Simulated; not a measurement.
Results of a calculation; reference values are marked as such.
All-electron atom: Ta2+ in [Xe] 4f14 5d2.75 6p0.25 (fractional occupations, a model configuration).

Level of theory: Dirac Kohn-Sham, XLYP, spin-unpolarised, spherical densities, point nucleus; open shells fill j = l - 1/2 first (a radial shooting solver on a logarithmic mesh with Libxc functionals).

Energy parts (hartree):
total: -15626.8998
kinetic: 17547.5073
electron-nucleus: -38935.7958
Hartree: 6080.2027
exchange-correlation: -318.8140

Orbitals (lengths in bohr, moments of r in powers of bohr):
orbital,occ.,eigenvalue (hartree),<r^2>,small-component weight
1s1/2,2,-2473.491,0.0004785,7.56e-02
2s1/2,2,-425.1757,0.007314,1.71e-02
2p1/2,2,-406.3353,0.005232,1.72e-02
2p3/2,4,-359.6320,0.006435,1.55e-02
3s1/2,2,-97.84379,0.04785,5.61e-03
3p1/2,2,-89.47898,0.04397,5.55e-03
3p3/2,4,-79.42514,0.05059,5.09e-03
3d3/2,4,-65.31549,0.03932,4.97e-03
3d5/2,6,-63.12585,0.04114,4.84e-03
4s1/2,2,-20.41223,0.2377,1.84e-03
4p1/2,2,-16.96575,0.2458,1.75e-03
4p3/2,4,-14.64951,0.2818,1.57e-03
4d3/2,4,-8.99077,0.3096,1.38e-03
4d5/2,6,-8.56539,0.3233,1.33e-03
5s1/2,2,-3.26858,1.362,3.99e-04
5p1/2,2,-2.27033,1.684,3.24e-04
5p3/2,4,-1.94726,1.988,2.77e-04
4f5/2,6,-1.53570,0.5107,9.13e-04
4f7/2,8,-1.46283,0.5298,8.91e-04
5d3/2,2.75,-0.70678,4.496,1.26e-04
5d5/2,0,-0.68101,4.776,1.18e-04
6p1/2,0.25,-0.50529,13.38,4.40e-05
6p3/2,0,-0.46904,15.23,3.96e-05

The highest occupied level is 6p1/2 at -13.750 eV. The configuration is held as typed, so some empty levels lie below it. The density falls to 0.001 e/bohr^3 at r = 3.90 bohr. Summed over all electrons, <r^2> = 43.17 bohr^2, which gives a Langevin (diamagnetic) susceptibility term of -34.2 x 10^-6 cm^3/mol.

Run time: the calculation behind this took 0.22 s on one thread of Intel Xeon Platinum 8375C. The host was shared, so the time is rough.
